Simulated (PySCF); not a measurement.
C7H8O, charge -1, doublet, at a GFN2-xTB geometry (a state made from the parent by changing its charge; the spin is typed, not shown lowest) (in this run its highest filled SCF level lies above zero, so its values depend strongly on the basis, on diffuse functions most of all). Base run: B3LYP/STO-3G run with PySCF.

The PySCF input:
```python
from pyscf import gto, scf, dft

mol = gto.M(
    atom='''
C    -2.85244637    0.12104586    0.40364234
C    -1.35653744    0.04384248    0.19780971
C    -0.51317418    0.69714256    1.07399337
C     0.92427427    0.64301766    0.86077453
C     1.40476273   -0.06894844   -0.22366714
O     2.79780312   -0.12966404   -0.44173020
C     0.57900027   -0.72601675   -1.10521236
C    -0.85612172   -0.66557300   -0.88207204
H    -3.33705407   -0.81257766    0.11131366
H    -3.09489473    0.32359776    1.44835031
H    -3.28751045    0.92314510   -0.20134839
H    -0.89948791    1.25305374    1.92222612
H     1.59857798    1.15407491    1.54432546
H     3.19369358    0.38431560    0.27066129
H     0.98402782   -1.27492021   -1.94397149
H    -1.51832279   -1.18043904   -1.56932591
''',
    basis='sto-3g',
    charge=-1,
    spin=1,
    verbose=4,
)

mf = dft.UKS(mol)
mf.xc = 'b3lyp'
mf.kernel()
```

Variants of this job, named by their change:

| change | ΔE vs base (eV) | <S^2> | SCF cycles |
|---|---|---|---|
| base | 0.00 | 0.767 | 13 |
| charge = 1; multiplicity = 2; reference = restricted open-shell | 1.78 | 0.750 | 15 |
| reference = restricted open-shell | 0.06 | 0.750 | 13 |
| charge = -2; multiplicity = 1 | 12.76 | 0.000 | 13 |
| charge = -1; multiplicity = 6 | 12.17 | 8.758 | 11 |
| charge = -1; multiplicity = 6; reference = restricted open-shell | 12.24 | 8.750 | 12 |
| charge = 1; multiplicity = 2 | 1.75 | 0.763 | 18 |
| charge = 0; multiplicity = 3 | -0.40 | 2.069 | 46 |
| charge = -1; multiplicity = 4 | 5.08 | 3.753 | 19 |
| charge = 0; multiplicity = 1 | -4.72 | 0.000 | 10 |

Open shells are given as the SCF converged; they aren't shown to be the lowest states, and a large step between rows can be another state.

All states are at the same geometry, so the differences are vertical. Another spin state of an ion may lie lower. Anions depend strongly on diffuse functions, and one that lies above the neutral species isn't bound at this level. A row whose <S^2> is well above S(S+1) is a mixture of spin states.
